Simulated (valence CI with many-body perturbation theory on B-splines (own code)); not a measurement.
**Fl¹⁰¹⁺: electric-dipole lines**

Method: relativistic CI+MBPT: three valence electrons over a frozen Dirac-Fock core [Ne], a basis of 11 s, 11 p, 10 d, 8 f, 5 g, 2 h functions for each j, with the one-electron correlation potential Σ1, the two-electron term Σ2, the three-electron term Σ3, Breit, model QED; selected CI, second order for the rest, scaled by the run's own slope (own B-spline code, finite nucleus).

The last digits are not significant, and no measured levels were compared; by estimate large intervals hold to a few tenths of a per cent, small ones and those within an open d or f shell to about a per cent. The start configuration was taken from a lighter ion of the sequence.

Lines 101 to 150 of 568 in falling wavelength, among levels below 101250 × 10³ cm⁻¹, chosen from the strongest by gf and those to the six lowest levels. Wavelengths and rates use the calculated energies. Electric multipoles are in the length gauge with retardation, E1 and E2 with the static RPA response of the core. Weak lines are less certain than strong ones. Lines between different terms over intervals too small for the method are left out, as are lines whose strength nearly cancels. The highest levels of a list are the least certain.

Levels are named by their leading jj configuration (3d3/2^4 stands for four electrons in 3d with j = 3/2), which in mixed levels can hold well under half, so a name can repeat and another be missing. Letters in brackets count levels of one name in rising energy.

```tsv
λ vac (Å)	Upper	Lower	A (s⁻¹)	log gf	Branch %
12.67	(3s 3d3/2 3d5/2) J=7/2 [a]	(3s 3p3/2 3d3/2) J=5/2 [b]	3.83e+12	-0.13	2.0
12.65	(3p3/2 3d3/2 3d5/2) J=1/2 [b]	(3p3/2^2 3d3/2) J=3/2 [b]	3.84e+12	-0.73	1.2
12.65	(3p1/2 3p3/2 3d5/2) J=3/2 [b]	(3p1/2 3p3/2^2) J=1/2	1.92e+12	-0.74	1.6
12.64	(3s 3p1/2 3d5/2) J=5/2 [b]	(3s 3p1/2 3p3/2) J=3/2 [b]	2.13e+12	-0.51	59.5
12.64	(3d3/2^2 3d5/2) J=3/2	(3p3/2 3d3/2^2) J=3/2 [a]	1.90e+12	-0.74	0.7
12.63	(3p1/2 3d3/2 3d5/2) J=7/2 [a]	(3p1/2 3p3/2 3d3/2) J=5/2 [a]	2.25e+12	-0.37	53.2
12.63	(3s 3d3/2 3d5/2) J=3/2 [b]	(3s 3p3/2 3d3/2) J=3/2 [b]	1.63e+12	-0.81	0.6
12.63	(3p1/2 3d3/2 3d5/2) J=3/2 [a]	(3p1/2 3p3/2 3d3/2) J=3/2 [a]	1.96e+12	-0.73	31.6
12.63	(3s 3p3/2 3d5/2) J=5/2 [b]	(3s 3p3/2^2) J=3/2	5.60e+12	-0.10	2.6
12.62	(3p1/2 3d3/2 3d5/2) J=1/2	(3p1/2 3p3/2 3d3/2) J=1/2 [a]	2.91e+12	-0.86	70.2
12.62	(3s 3d5/2^2) J=1/2	(3s 3p3/2 3d5/2) J=3/2 [b]	4.39e+12	-0.68	40.6
12.62	(3p1/2 3p3/2 3d5/2) J=5/2 [a]	(3s 3p3/2 3d3/2) J=5/2 [a]	1.83e+12	-0.58	2.6
12.61	(3p3/2^2 3d5/2) J=5/2 [b]	(3p3/2^3) J=3/2	6.70e+12	-0.02	1.8
12.60	(3s 3d3/2 3d5/2) J=5/2 [a]	(3s 3p3/2 3d3/2) J=3/2 [a]	2.93e+12	-0.38	1.8
12.60	(3p3/2 3d3/2 3d5/2) J=9/2 [b]	(3p3/2^2 3d3/2) J=7/2	5.75e+12	0.14	1.9
12.60	(3s 3d5/2^2) J=5/2	(3s 3p3/2 3d5/2) J=3/2 [a]	1.05e+12	-0.82	12.4
12.60	(3p3/2 3d3/2 3d5/2) J=3/2 [b]	(3p3/2^2 3d3/2) J=1/2	3.30e+12	-0.50	1.0
12.59	(3s 3p1/2 3d5/2) J=3/2	(3s 3p1/2 3p3/2) J=3/2 [b]	6.26e+11	-1.23	9.6
12.57	(3s^2 3d5/2) J=5/2	(3s^2 3p3/2) J=3/2	3.65e+12	-0.28	99.9
12.56	(3p1/2 3d3/2 3d5/2) J=5/2 [a]	(3p1/2 3p3/2 3d3/2) J=5/2 [a]	1.25e+12	-0.75	13.2
12.55	(3s 3p1/2 3d5/2) J=7/2	(3s 3p1/2 3p3/2) J=5/2	3.18e+12	-0.22	98.4
12.54	(3p1/2^2 3d5/2) J=5/2	(3p1/2^2 3p3/2) J=3/2	2.20e+12	-0.51	61.3
12.54	(3p1/2 3d3/2 3d5/2) J=5/2 [b]	(3p1/2 3p3/2 3d3/2) J=3/2 [b]	1.45e+12	-0.69	0.8
12.54	(3s 3p3/2 3d5/2) J=7/2 [a]	(3s 3p3/2^2) J=5/2	4.32e+12	-0.09	53.9
12.53	(3p1/2 3p3/2 3d5/2) J=5/2 [b]	(3p1/2 3p3/2^2) J=3/2	4.65e+12	-0.18	3.2
12.52	(3s 3p3/2 3d5/2) J=3/2 [b]	(3s 3p3/2^2) J=1/2	2.86e+12	-0.57	1.2
12.52	(3p3/2 3d3/2 3d5/2) J=5/2 [c]	(3p3/2^2 3d3/2) J=3/2 [a]	2.33e+12	-0.48	0.7
12.49	(3s 3p1/2 3d5/2) J=5/2 [a]	(3s 3p1/2 3p3/2) J=3/2 [a]	3.41e+12	-0.32	95.2
12.49	(3p1/2 3d3/2 3d5/2) J=7/2 [b]	(3p1/2 3p3/2 3d3/2) J=5/2 [b]	2.60e+12	-0.31	1.4
12.44	(3p1/2 3p3/2 3d5/2) J=7/2 [b]	(3s 3p3/2 3d3/2) J=5/2 [a]	3.97e+12	-0.13	5.7
12.44	(3p1/2 3d3/2 3d5/2) J=3/2 [b]	(3p1/2 3p3/2 3d3/2) J=1/2 [b]	1.97e+12	-0.74	1.0
12.43	(3p1/2 3d5/2^2) J=1/2	(3p1/2 3p3/2 3d5/2) J=3/2 [b]	4.45e+12	-0.69	46.7
12.41	(3p1/2 3d5/2^2) J=7/2	(3p1/2 3p3/2 3d5/2) J=7/2 [a]	1.48e+12	-0.56	20.7
12.41	(3p3/2 3d3/2 3d5/2) J=3/2 [b]	(3p3/2^2 3d3/2) J=3/2 [a]	1.93e+12	-0.75	0.6
12.40	(3s 3d3/2 3d5/2) J=3/2 [a]	(3s 3p3/2 3d3/2) J=1/2 [a]	1.86e+12	-0.77	1.2
12.38	(3p1/2 3d5/2^2) J=3/2	(3p1/2 3p3/2 3d5/2) J=3/2 [a]	3.47e+12	-0.50	44.6
12.38	(3s 3d5/2^2) J=1/2	(3s 3p3/2 3d5/2) J=1/2	2.50e+12	-0.94	23.2
12.35	(3p1/2 3d5/2^2) J=9/2	(3p1/2 3p3/2 3d5/2) J=9/2	1.46e+12	-0.48	22.7
12.35	(3p1/2 3d5/2^2) J=5/2	(3p1/2 3p3/2 3d5/2) J=5/2 [a]	3.48e+12	-0.32	47.1
12.31	(3s 3d5/2^2) J=5/2	(3s 3p3/2 3d5/2) J=5/2 [a]	4.36e+12	-0.23	51.3
12.31	(3s 3p1/2 3d5/2) J=5/2 [b]	(3s 3p1/2 3p3/2) J=5/2	6.13e+11	-1.08	17.2
12.29	(3s 3d5/2^2) J=3/2	(3s 3p3/2 3d5/2) J=3/2 [a]	2.57e+12	-0.63	24.2
12.28	(3s 3d3/2 3d5/2) J=9/2	(3s 3p3/2 3d3/2) J=7/2	3.25e+12	-0.13	1.3
12.26	(3s 3p1/2 3d5/2) J=3/2	(3s 3p1/2 3p3/2) J=5/2	6.60e+10	-2.23	1.0
12.19	(3s 3d5/2^2) J=9/2	(3s 3p3/2 3d5/2) J=9/2	1.93e+12	-0.37	25.7
12.09	(3s 3p3/2 3d5/2) J=7/2 [b]	(3s 3p3/2^2) J=5/2	1.53e+12	-0.57	0.7
11.92	(3s 3p1/2 3d5/2) J=5/2 [b]	(3s 3p1/2 3p3/2) J=3/2 [a]	4.45e+09	-3.24	0.1
11.87	(3s 3p1/2 3d5/2) J=3/2	(3s 3p1/2 3p3/2) J=3/2 [a]	2.46e+11	-1.68	3.8
8.415	(3s 3p1/2 4p3/2) J=3/2 [b]	(3s 3p1/2 4s) J=1/2 [b]	2.21e+13	-0.03	12.6
8.402	(3s 3p1/2 4d3/2) J=3/2 [b]	(3s 3p1/2 4p1/2) J=1/2 [b]	2.00e+13	-0.07	3.7
```

Run time: the run behind this took 77 s (wall time) on one thread of Arm Neoverse V1. The host was shared with other jobs.
